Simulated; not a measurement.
# Nudged elastic band run: CH3AlClF

Input:

```yaml
crystal:
  periodic: [false, false, false]
  atoms:
    - { symbol: C, position_ang: [-0.118634, 0.924248, -0.160841] }
    - { symbol: Al, position_ang: [0.205247, -0.948949, 0.203091] }
    - { symbol: F, position_ang: [1.453933, -1.439757, 1.22748] }
    - { symbol: Cl, position_ang: [-0.953628, -2.511904, -0.631313] }
    - { symbol: H, position_ang: [-0.968455, 1.054734, -0.846761] }
    - { symbol: H, position_ang: [-0.331413, 1.466638, 0.774458] }
    - { symbol: H, position_ang: [0.77415, 1.386991, -0.611815] }
magnetization:
  spin_polarized: true
basis:
  gaussian: { orbitals: cc-pVDZ }
hamiltonian:
  xc: pbe0
  dispersion: d4
neb:
  order_check: false
  images: 9
  f_tol: 0.03
  max_iterations: 35
  final_atoms:
    - { symbol: C, position_ang: [-0.12034014, 0.92581023, -0.15116673] }
    - { symbol: Al, position_ang: [0.18371456, -0.9472933, 0.22873929] }
    - { symbol: F, position_ang: [1.23769289, -1.43481027, 1.45351881] }
    - { symbol: Cl, position_ang: [-0.72985189, -2.51452406, -0.86277079] }
    - { symbol: H, position_ang: [-1.12434325, 1.08672569, -0.572294] }
    - { symbol: H, position_ang: [-0.00046339, 1.54061408, 0.7536958] }
    - { symbol: H, position_ang: [0.61479121, 1.27547863, -0.89542338] }
  initial_path:
    images:
      - { positions_ang: [[-0.118634, 0.924248, -0.160841], [0.205247, -0.948949, 0.203091], [1.453933, -1.439757, 1.22748], [-0.953628, -2.511904, -0.631313], [-0.968455, 1.054734, -0.846761], [-0.331413, 1.466638, 0.774458], [0.77415, 1.386991, -0.611815]] }
      - { positions_ang: [[-0.07747796, 0.96094789, -0.16915533], [0.19959162, -0.9187542, 0.19175959], [1.43334008, -1.43206673, 1.2470923], [-0.97651955, -2.45109489, -0.68711118], [-1.03778942, 0.8427424, -0.7834148], [-0.30780094, 1.51466018, 0.76331141], [0.82785617, 1.41556635, -0.608183]] }
      - { positions_ang: [[-0.03632192, 0.99764778, -0.17746967], [0.19393625, -0.88855939, 0.18042819], [1.41274717, -1.42437645, 1.26670461], [-0.9994111, -2.39028579, -0.74290936], [-1.10712385, 0.6307508, -0.7200686], [-0.28418888, 1.56268235, 0.75216482], [0.88156233, 1.44414169, -0.60455099]] }
      - { positions_ang: [[0.00483412, 1.03434767, -0.185784], [0.18828087, -0.85836459, 0.16909678], [1.39215425, -1.41668618, 1.28631691], [-1.02230265, -2.32947668, -0.79870754], [-1.17645827, 0.41875921, -0.65672239], [-0.26057681, 1.61070453, 0.74101822], [0.9352685, 1.47271704, -0.60091899]] }
      - { positions_ang: [[0.04599016, 1.07104755, -0.19409833], [0.18262549, -0.82816978, 0.15776538], [1.37156133, -1.4089959, 1.30592922], [-1.0451942, -2.26866757, -0.85450572], [-1.2457927, 0.20676761, -0.59337619], [-0.23696475, 1.65872671, 0.72987163], [0.98897467, 1.50129239, -0.59728698]] }
      - { positions_ang: [[0.0871462, 1.10774744, -0.20241266], [0.17697012, -0.79797498, 0.14643397], [1.35096842, -1.40130563, 1.32554152], [-1.06808576, -2.20785847, -0.9103039], [-1.31512712, -0.00522399, -0.53002999], [-0.21335269, 1.70674889, 0.71872504], [1.04268083, 1.52986773, -0.59365498]] }
      - { positions_ang: [[0.04564893, 1.07136, -0.19216348], [0.178319, -0.82783864, 0.16289503], [1.32831331, -1.40800656, 1.35113698], [-1.00043898, -2.26919158, -0.90079728], [-1.27697034, 0.21316595, -0.53848279], [-0.17077483, 1.67352192, 0.72571919], [0.95710291, 1.47898991, -0.65400866]] }
      - { positions_ang: [[0.00415166, 1.03497256, -0.18191429], [0.17966789, -0.85770231, 0.1793561], [1.30565821, -1.41470748, 1.37673244], [-0.93279221, -2.3305247, -0.89129066], [-1.23881357, 0.43155588, -0.54693559], [-0.12819697, 1.64029496, 0.73271334], [0.87152498, 1.42811209, -0.71436234]] }
      - { positions_ang: [[-0.0373456, 0.99858511, -0.17166511], [0.18101678, -0.88756597, 0.19581716], [1.2830031, -1.42140841, 1.4023279], [-0.86514543, -2.39185782, -0.88178404], [-1.20065679, 0.64994582, -0.55538839], [-0.08561911, 1.607068, 0.7397075], [0.78594706, 1.37723427, -0.77471602]] }
      - { positions_ang: [[-0.07884287, 0.96219767, -0.16141592], [0.18236567, -0.91742963, 0.21227823], [1.260348, -1.42810934, 1.42792335], [-0.79749866, -2.45319094, -0.87227741], [-1.16250002, 0.86833575, -0.5638412], [-0.04304125, 1.57384104, 0.74670165], [0.70036913, 1.32635645, -0.8350697]] }
      - { positions_ang: [[-0.12034014, 0.92581023, -0.15116673], [0.18371456, -0.9472933, 0.22873929], [1.23769289, -1.43481027, 1.45351881], [-0.72985189, -2.51452406, -0.86277079], [-1.12434325, 1.08672569, -0.572294], [-0.00046339, 1.54061408, 0.7536958], [0.61479121, 1.27547863, -0.89542338]] }
```

Command:

```bash
$ dft run input.yaml --threads 2 --pin off --max-ram 3072MiB --backend cpu --events-out ev --progress --plain --runs-dir out
```

Output, in part (warnings, iteration lines, the closing report on the highest movable image, with atoms numbered from 0):

```
NEB end point (image 0): max|allowed force component| = 1.041e-2 eV/Å (the criterion of neb.relax_end_points is 1.000e-2)
NEB end point (image 10): max|allowed force component| = 1.246e-2 eV/Å (the criterion of neb.relax_end_points is 1.000e-2)
NEB iter   1: max|band force component| = 2.965e0 eV/Å  barrier→ = 4.5085 eV  barrier← = 4.5081 eV  Δτ_max = 0.2000 Å  (436 SCF iters)
NEB iter   2: max|band force component| = 3.307e0 eV/Å  barrier→ = 2.9890 eV  barrier← = 2.9886 eV  Δτ_max = 0.2000 Å  (275 SCF iters)
NEB iter   3: max|band force component| = 3.209e0 eV/Å  barrier→ = 2.4092 eV  barrier← = 2.4088 eV  Δτ_max = 0.1564 Å  (265 SCF iters)
NEB iter   4: max|band force component| = 1.987e0 eV/Å  barrier→ = 2.2750 eV  barrier← = 2.2746 eV  Δτ_max = 0.1874 Å  (264 SCF iters)
NEB iter   5: max|band force component| = 2.955e0 eV/Å  barrier→ = 1.8004 eV  barrier← = 1.8000 eV  Δτ_max = 0.1870 Å  (261 SCF iters)
NEB iter   6: max|band force component| = 2.717e0 eV/Å  barrier→ = 1.3495 eV  barrier← = 1.3490 eV  Δτ_max = 0.1955 Å  (262 SCF iters)
NEB iter   7: max|band force component| = 2.037e0 eV/Å  barrier→ = 0.6060 eV  barrier← = 0.6056 eV  Δτ_max = 0.1909 Å  (255 SCF iters)
NEB iter   8: max|band force component| = 1.819e0 eV/Å  barrier→ = 0.3256 eV  barrier← = 0.3251 eV  Δτ_max = 0.1966 Å  (250 SCF iters)
NEB iter   9: max|band force component| = 4.128e-1 eV/Å  barrier→ = 0.1147 eV  barrier← = 0.1143 eV  CI = image 5  Δτ_max = 0.1852 Å  (255 SCF iters)
NEB iter  10: max|band force component| = 4.458e-1 eV/Å  barrier→ = 0.0500 eV  barrier← = 0.0496 eV  CI = image 5  Δτ_max = 0.1745 Å  (257 SCF iters)
NEB iter  11: max|band force component| = 4.931e-1 eV/Å  barrier→ = 0.0260 eV  barrier← = 0.0256 eV  CI = image 5  Δτ_max = 0.1107 Å  (241 SCF iters)
NEB iter  12: max|band force component| = 2.645e-1 eV/Å  barrier→ = 0.0188 eV  barrier← = 0.0184 eV  CI = image 5  Δτ_max = 0.0469 Å  (241 SCF iters)
NEB iter  13: max|band force component| = 2.747e-1 eV/Å  barrier→ = 0.0136 eV  barrier← = 0.0132 eV  CI = image 5  Δτ_max = 0.0223 Å  (225 SCF iters)
NEB iter  14: max|band force component| = 1.848e-1 eV/Å  barrier→ = 0.0104 eV  barrier← = 0.0100 eV  CI = image 5  Δτ_max = 0.0617 Å  (217 SCF iters)
NEB iter  15: max|band force component| = 5.045e-2 eV/Å  barrier→ = 0.0088 eV  barrier← = 0.0084 eV  CI = image 5  Δτ_max = 0.1234 Å  (247 SCF iters)
NEB iter  16: max|band force component| = 1.166e-1 eV/Å  barrier→ = 0.0039 eV  barrier← = 0.0035 eV  CI = image 5  Δτ_max = 0.0622 Å  (234 SCF iters)
NEB iter  17: max|band force component| = 1.594e-1 eV/Å  barrier→ = 0.0028 eV  barrier← = 0.0023 eV  CI = image 5  Δτ_max = 0.0242 Å  (256 SCF iters)
NEB iter  18: max|band force component| = 8.298e-2 eV/Å  barrier→ = 0.0008 eV  barrier← = 0.0004 eV  CI = image 5  Δτ_max = 0.0193 Å  (216 SCF iters)
NEB iter  19: max|band force component| = 1.106e-1 eV/Å  barrier→ = 0.0004 eV  barrier← = -0.0001 eV  CI = image 9  Δτ_max = 0.0505 Å  (197 SCF iters)
NEB iter  20: max|band force component| = 1.074e-1 eV/Å  barrier→ = 0.0006 eV  barrier← = 0.0002 eV  CI = image 5  Δτ_max = 0.0210 Å  (243 SCF iters)
NEB iter  21: max|band force component| = 4.857e-2 eV/Å  barrier→ = 0.0003 eV  barrier← = -0.0001 eV  CI = image 9  Δτ_max = 0.0184 Å  (216 SCF iters)
NEB iter  22: max|band force component| = 1.107e-2 eV/Å  barrier→ = 0.0003 eV  barrier← = -0.0001 eV  CI = image 9  Δτ_max = 0.0000 Å  (465 SCF iters)
Total energy: -22915.63996738 eV, -842.1342360225 hartree
Atom 0 at    -0.120816     0.925784    -0.151636 Å, force    -0.001022    -0.000317    -0.000524 eV/Å
Atom 1 at     0.187182    -0.947733     0.225976 Å, force     0.000156    -0.000527    -0.000196 eV/Å
Atom 2 at     1.250829    -1.436015     1.442269 Å, force     0.000474    -0.000148    -0.000102 eV/Å
Atom 3 at    -0.743480    -2.515108    -0.851031 Å, force    -0.000401     0.000069     0.000460 eV/Å
Atom 4 at    -1.115645     1.082924    -0.594849 Å, force     0.000521     0.000066    -0.000119 eV/Å
Atom 5 at    -0.026573     1.536525     0.759107 Å, force    -0.000434     0.000201     0.000056 eV/Å
Atom 6 at     0.629703     1.285625    -0.875537 Å, force     0.000706     0.000657     0.000426 eV/Å
Dipole moment:    -0.107407     0.497174    -0.127120 e Å
```

The forces met the threshold. The highest image is an end point: on this band no image between the ends rises above it.

Final band:

```json
{"image": "0", "path coordinate (Å)": "0.00", "energy (kcal/mol)": "0.0"}
{"image": "1", "path coordinate (Å)": "0.08", "energy (kcal/mol)": "0.0"}
{"image": "2", "path coordinate (Å)": "0.15", "energy (kcal/mol)": "0.0"}
{"image": "3", "path coordinate (Å)": "0.23", "energy (kcal/mol)": "0.0"}
{"image": "4", "path coordinate (Å)": "0.31", "energy (kcal/mol)": "0.0"}
{"image": "5", "path coordinate (Å)": "0.38", "energy (kcal/mol)": "0.0"}
{"image": "6", "path coordinate (Å)": "0.46", "energy (kcal/mol)": "0.0"}
{"image": "7", "path coordinate (Å)": "0.53", "energy (kcal/mol)": "0.0"}
{"image": "8", "path coordinate (Å)": "0.61", "energy (kcal/mol)": "0.0"}
{"image": "9", "path coordinate (Å)": "0.69", "energy (kcal/mol)": "0.0"}
{"image": "10", "path coordinate (Å)": "0.74", "energy (kcal/mol)": "0.0"}
```

Time of the run: 9.5 min on 2 threads of Intel(R) Xeon(R) Platinum 8375C CPU @ 2.90GHz (Ice Lake) (shared host), peak memory 0.28 GiB.
